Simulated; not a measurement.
Correlation energies from several functionals, in hartree. Species: Li+ [He]; Gd3+ [Xe] 4f7; Bi [Hg] 6p3; Cu [Ar] 3d10 4s1. Calculated with a radial shooting solver on a logarithmic mesh with Libxc functionals: non-relativistic Kohn-Sham, exchange-only PBE, spin-polarised, spherical densities, point nucleus. Every spin shell is full or empty, so the densities are truly spherical. Functionals are evaluated on that one density, not self-consistently.

\begin{tabular}{lrrrr}
functional & Li+ & Gd3+ & Bi & Cu \\ \hline
PW92 & -0.13402 & -6.1704 & -8.6246 & -2.5410 \\
PZ & -0.13340 & -6.1632 & -8.6309 & -2.5361 \\
Chachiyo & -0.13077 & -6.0884 & -8.5303 & -2.5009 \\
PBE & -0.043994 & -3.5175 & -5.0881 & -1.3385 \\
PBEsol & -0.055835 & -3.9602 & -5.6938 & -1.5361 \\
LYP & -0.047703 & -3.2243 & -4.4745 & -1.3675 \\
P86 & -0.044514 & -3.9702 & -5.7189 & -1.5222 \\
PW91 & -0.049843 & -3.7934 & -5.4571 & -1.4535 \\
AM05 & -0.11670 & -5.7834 & -8.1333 & -2.3377 \\
OP (B88) & -0.060356 & -3.1508 & -4.3832 & -1.3162 \\
revTPSS & -0.047865 & -3.5524 & -5.1274 & -1.3640 \\
SCAN & -0.040187 & -3.5438 & -5.1200 & -1.3628 \\
r2SCAN & -0.040187 & -3.5607 & -5.1377 & -1.3702 \\
B95 & -0.049834 & -4.3596 & -6.3059 & -1.5963 \\
Tao-Mo & -0.030572 & -3.4229 & -4.9729 & -1.2749 \\
\end{tabular}

Run times: 4 timed runs behind this needed 0.06 to 0.32 s of wall time each, on one thread (processor not recorded).
